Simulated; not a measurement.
Reactions of C₂H₆ClFSi (`FC(Cl)C[SiH3]`).

Computed with an electronic-structure code on PBE0-D4/def2-TZVP structures; ΔE is electronic, products minus reactants. CCSD(T)/CBS adds triple-zeta CCSD(T) − MP2 to the extrapolated MP2 energy (def2 sets, frozen cores). This one scheme is used for every species. DFT in def2-TZVPP. Triplets are unrestricted, without spin–orbit coupling. One conformer a species, not always the lowest.

```tsv
reaction	B2PLYP (eV)	ωB97M-V (eV)	PBE0-D4 (eV)
`FC(Cl)C[SiH3]` + BH₃ → `BC(F)C[SiH3]` + HCl	-0.49	-0.52	-0.54
`FC(Cl)C[SiH3]` + `NBS` → `[SiH3]NBS` + `CC(F)Cl`	-0.58	-0.53	-0.50
`FC(Cl)C[SiH3]` + `[OH][AlH2]` → `[OH][AlH][SiH3]` + `CC(F)Cl`	-0.18	-0.11	-0.28
`FC(Cl)C[SiH3]` + SiH₄ → `[SiH3]CC([SiH3])Cl` + H–F	-0.42	-0.47	-0.53
`FC(Cl)C[SiH3]` + H₂ → `FCC[SiH3]` + HCl	-0.72	-0.67	-0.68
`FC(Cl)C[SiH3]` + `N[SiH2][AlH2]` → `N[SiH]([AlH2])[SiH3]` + `CC(F)Cl`	-0.09	-0.05	-0.22
`FC(Cl)C[SiH3]` + `BO` → `BOC(F)Cl` + `C[SiH3]`	0.20	0.22	0.22
`FC(Cl)C[SiH3]` → `FCC[SiH2]Cl`	-1.54	-1.53	-1.51
`FC(Cl)C[SiH3]` + `OBF` → `FBOC[SiH3]` + `FCCl`	0.83	0.88	0.87
`FC(Cl)C[SiH3]` → `FC([SiH3])Cl` + `[CH2]` (triplet)	4.76	4.91	4.85
```

Problem. Give the CCSD(T)/CBS values in the same order. (Estimate.)

Solution. The calculation gave: -0.51, -0.56, -0.17, -0.62, -0.69, -0.10, 0.28, -1.55, 0.90, 4.88 eV.

Largest T1 diagnostic: 0.014, for `BO`.

Wall times of runs on species here (2 to 14 atoms): PBE0-D4/def2-TZVPP single point (25 runs), 0.05 to 6.5 s each on 2 to 4 threads, plus one NVIDIA H100 GPU for one of the runs; PBE0-D4/def2-TZVP vibrational analysis (20 runs), 0.15 s to 5.4 min each on 2 to 4 threads. They ran on various AMD EPYC and Arm Neoverse processors (where recorded). Some hosts and some GPUs were shared, so the times are rough. The program was a development build.
